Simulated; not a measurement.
Candidate structures and what became of them. Si2F6. Multiplicity 1 throughout.

Level of theory: PBE-D3(BJ)/def2-TZVP, restricted as run.

```csv
,start,first stationary point,final structure,point group,ΔE (kcal/mol)
A,"two intended bridges, planar ring",saddle of order 3 (D2h; mode on F/Si),"three-dimensional, 7 bonds (6 F with 1 neighbour, 2 Si with 4 neighbours) F[Si](F)(F)[Si](F)(F)F",D3d,0.0
B,"direct bond, ends staggered",minimum,"network as at the start; three-dimensional, 7 bonds (6 F with 1 neighbour, 2 Si with 4 neighbours) F[Si](F)(F)[Si](F)(F)F",D3d,0.0
C,two monomers face to face,minimum,"three-dimensional, 7 bonds (6 F with 1 neighbour, 2 Si with 4 neighbours) F[Si](F)(F)[Si](F)(F)F",D3d,0.0
```

A symmetric start tends to keep its symmetry and may stop on a saddle point; such points were followed down their imaginary modes. ΔE is the electronic energy of the final structure above the lowest one found. Bonds are judged by distance (1.2 times the sum of covalent radii, 1.32 for bridging hydrogen, 1.5 where pieces are held stiffly; atoms across a flat four-ring of two O, N, S or halogen bridges, and doubly bridged s-block atoms, are not joined). An optimiser finds the nearest stationary point, so a lower structure may exist.
